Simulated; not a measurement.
Program: an electronic-structure code.

The input (input.yaml):

```yaml
crystal:
  lattice:
    - [7.67918, 0.0, 0.0]
    - [0.0, 7.67918, 0.0]
    - [0.0, 0.0, 18.2555]
  atoms:
    - { symbol: H, position: [0.409392, 0.0, 0.054778] }
    - { symbol: H, position: [0.090608, 0.0, 0.054778] }
    - { symbol: H, position: [0.909392, 0.0, 0.054778] }
    - { symbol: H, position: [0.590608, 0.0, 0.054778] }
    - { symbol: H, position: [0.409392, 0.5, 0.054778] }
    - { symbol: H, position: [0.090608, 0.5, 0.054778] }
    - { symbol: H, position: [0.909392, 0.5, 0.054778] }
    - { symbol: H, position: [0.590608, 0.5, 0.054778] }
    - { symbol: Si, position: [0.25, 0.0, 0.1021884] }
    - { symbol: Si, position: [0.75, 0.0, 0.1021884] }
    - { symbol: Si, position: [0.25, 0.5, 0.1021884] }
    - { symbol: Si, position: [0.75, 0.5, 0.1021884] }
    - { symbol: Si, position: [0.25491828, 0.24957086, 0.17257711] }
    - { symbol: Si, position: [0.74015355, 0.24983419, 0.17287107] }
    - { symbol: Si, position: [0.25577369, 0.75098814, 0.17898136] }
    - { symbol: Si, position: [0.74897928, 0.75002672, 0.17786923] }
    - { symbol: Si, position: [-0.00286301, 0.2345939, 0.23669625] }
    - { symbol: Si, position: [0.49557724, 0.26135177, 0.25123299] }
    - { symbol: Si, position: [0.00121908, 0.7544808, 0.25141889] }
    - { symbol: Si, position: [0.50491484, 0.75539868, 0.2579411] }
    - { symbol: Si, position: [-0.02124914, 0.00991604, 0.3239561] }
    - { symbol: Si, position: [0.52474348, 0.01516738, 0.32940421] }
    - { symbol: Si, position: [-0.00283038, 0.47923169, 0.30819766] }
    - { symbol: Si, position: [0.51074825, 0.50106802, 0.33527673] }
    - { symbol: Si, position: [0.24904264, 0.11645209, 0.3560838] }
    - { symbol: Si, position: [0.75996493, 0.07465586, 0.41168011] }
    - { symbol: Si, position: [0.23716141, 0.41225858, 0.38859908] }
    - { symbol: Si, position: [0.77313634, 0.38557852, 0.39098396] }
    - { symbol: B, position: [0.00324154, 0.4495178, 0.42295445] }
magnetization:
  spin_polarized: true
basis:
  ecutwfc: 420.0
kpoints:
  mp_grid: { grid: [2, 2, 1] }
hamiltonian:
  xc: pbesol
  pseudopotentials: { kind: paw, paw: { folder: soft_1 } }
scf:
  occupations: { method: gaussian, width: 0.05 }
  lower_state_search: "off"
  max_iter: 54
neb:
  images: 5
  f_tol: 0.05
  initial_path: idpp
  max_iterations: 8
  constraints: [{ sites: [0, 1, 2, 3, 4, 5, 6, 7, 8, 9, 10, 11] }]
  final_atoms:
    - { symbol: H, position: [0.409392, 0.0, 0.054778] }
    - { symbol: H, position: [0.090608, 0.0, 0.054778] }
    - { symbol: H, position: [0.909392, 0.0, 0.054778] }
    - { symbol: H, position: [0.590608, 0.0, 0.054778] }
    - { symbol: H, position: [0.409392, 0.5, 0.054778] }
    - { symbol: H, position: [0.090608, 0.5, 0.054778] }
    - { symbol: H, position: [0.909392, 0.5, 0.054778] }
    - { symbol: H, position: [0.590608, 0.5, 0.054778] }
    - { symbol: Si, position: [0.25, 0.0, 0.1021884] }
    - { symbol: Si, position: [0.75, 0.0, 0.1021884] }
    - { symbol: Si, position: [0.25, 0.5, 0.1021884] }
    - { symbol: Si, position: [0.75, 0.5, 0.1021884] }
    - { symbol: Si, position: [0.24015353, 0.24983419, 0.17287107] }
    - { symbol: Si, position: [0.75491826, 0.24957086, 0.17257711] }
    - { symbol: Si, position: [0.24897926, 0.75002672, 0.17786923] }
    - { symbol: Si, position: [0.75577367, 0.75098814, 0.17898136] }
    - { symbol: Si, position: [-0.00442278, 0.26135177, 0.25123299] }
    - { symbol: Si, position: [0.49713697, 0.2345939, 0.23669625] }
    - { symbol: Si, position: [0.00491482, 0.75539868, 0.2579411] }
    - { symbol: Si, position: [0.50121906, 0.7544808, 0.25141889] }
    - { symbol: Si, position: [0.02474346, 0.01516738, 0.32940421] }
    - { symbol: Si, position: [0.47875084, 0.00991604, 0.3239561] }
    - { symbol: Si, position: [0.01074823, 0.50106802, 0.33527673] }
    - { symbol: Si, position: [0.4971696, 0.47923169, 0.30819766] }
    - { symbol: Si, position: [0.25996491, 0.07465586, 0.41168011] }
    - { symbol: Si, position: [0.74904262, 0.11645209, 0.3560838] }
    - { symbol: Si, position: [0.27313632, 0.38557852, 0.39098396] }
    - { symbol: Si, position: [0.73716139, 0.41225858, 0.38859908] }
    - { symbol: B, position: [0.50324152, 0.4495178, 0.42295445] }
  order_check: false
  optimiser: quickmin
```

Launched with:

```bash
$ dft run input.yaml --threads 2 --pin off --max-ram 5120MiB --backend cpu --events-out ev --progress --plain --runs-dir out
```

Q: Does this input run?

A: The input was rejected before any iteration.

```
Error: YAML parse error: error: line 86 column 14: unknown variant `quickmin`, expected one of quadratic_models, fire, lbfgs
  --> <input>:86:14
   |
84 |     - { symbol: B, position: [0.50324152, 0.4495178, 0.42295445] }
85 |   order_check: false
86 |   optimiser: quickmin
   |              ^ unknown variant `quickmin`, expected one of quadratic_models, fire, lbfgs
87 | checkpoint: { write: ck, compress: false, write_wavefunctions: false, write_ev…
```

Cost: the PBEsol path search behind this (29 atoms in its input) lasted 0.02 s of wall time on 2 threads of Arm Neoverse V2. The host was shared with other jobs. The program was a development build.
